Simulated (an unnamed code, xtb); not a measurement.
**ClH2InNO−: which of two structures lies lower**

Structure I: a singlet given by its coordinates. Structure II: a singlet given by its coordinates. Both are isolated ions in the gas phase, relaxed with B3LYP-D3(BJ)/def2-SVPD.

I (Å):

```yaml
atoms:
  - { symbol: Cl, position_ang: [-1.8357, 1.4711, 1.3120] }
  - { symbol: In, position_ang: [0.3228, 0.4728, 2.6301] }
  - { symbol: N, position_ang: [-0.8395, -1.7972, 2.3004] }
  - { symbol: O, position_ang: [-0.8306, -1.1814, 3.5961] }
  - { symbol: H, position_ang: [-1.7782, -1.6857, 1.9090] }
  - { symbol: H, position_ang: [-0.6692, -2.7961, 2.4278] }
```

Close contacts (Å): Cl1–In2 2.72, In2–N3 2.57, In2–O4 2.24, N3–O4 1.43, N3–H5 1.02, N3–H6 1.02.

II (Å):

```xyz
6

Cl    0.6574    1.2625   -0.5467
In    0.2937    0.4660    1.8422
N    -0.6759   -1.3098    1.2740
O     0.9256    1.3793    3.4085
H    -1.0654   -1.2247    0.3368
H    -1.4163   -1.6140    1.9034
```

Close contacts (Å): Cl1–In2 2.54, In2–N3 2.10, In2–O4 1.92, N3–H5 1.02, N3–H6 1.02.

Q: Which of the two would you expect CCSD(T)/def2-SVPD + ΔMP2/def2-TZVPPD electronic energies to favour?

A: Structure II; the calculation gives E(II) − E(I) = −10.1 kcal/mol.

How the difference moves with the method:

| level | geometry | E(II) − E(I) (kcal/mol) | departure from the last row (kcal/mol) | job, with rough time for the two |
| --- | --- | --- | --- | --- |
| B3LYP-D3(BJ)/def2-SVPD | B3LYP-D3(BJ)/def2-SVPD | +0.6 | +10.7 | optimisation, 51 s |
| HF/def2-SVPD | B3LYP-D3(BJ)/def2-SVPD | +5.7 | +15.8 | part of the CCSD(T) run |
| MP2/def2-SVPD | B3LYP-D3(BJ)/def2-SVPD | −20.1 | −10.0 | part of the CCSD(T) run |
| CCSD(T)/def2-SVPD | B3LYP-D3(BJ)/def2-SVPD | −10.8 | −0.7 | single point |
| CCSD(T)/def2-SVPD + ΔMP2/def2-TZVPPD | B3LYP-D3(BJ)/def2-SVPD | −10.1 |  | single point, 53 s |

B3LYP-D3(BJ)/def2-SVPD, HF/def2-SVPD put the two in the other order. The largest departure from CCSD(T)/def2-SVPD + ΔMP2/def2-TZVPPD is that of HF/def2-SVPD, 15.8 kcal/mol. Levels run at GFN2-xTB geometries aren't shown. The last row adds to CCSD(T) the change of the MP2 difference between the two basis sets, here +0.7 kcal/mol.

With harmonic frequencies from B3LYP-D3(BJ)/def2-SVPD (ideal gas, rigid rotor, one conformer each, 298.15 K, 1 atm): the zero-point term adds −1.4 kcal/mol; ΔH is −11.5 and ΔG −11.1 kcal/mol.

The T1 diagnostic of structure II is large, so the coupled-cluster value is less sure. The correlated steps freeze 11 core orbitals; the filled d shell of In is correlated, in a basis made for valence electrons. Atoms past krypton carry core potentials in the def2 sets and no spin–orbit term is included. Run with the unnamed code; the last row on 2 threads of Arm Neoverse V1 on a shared host.
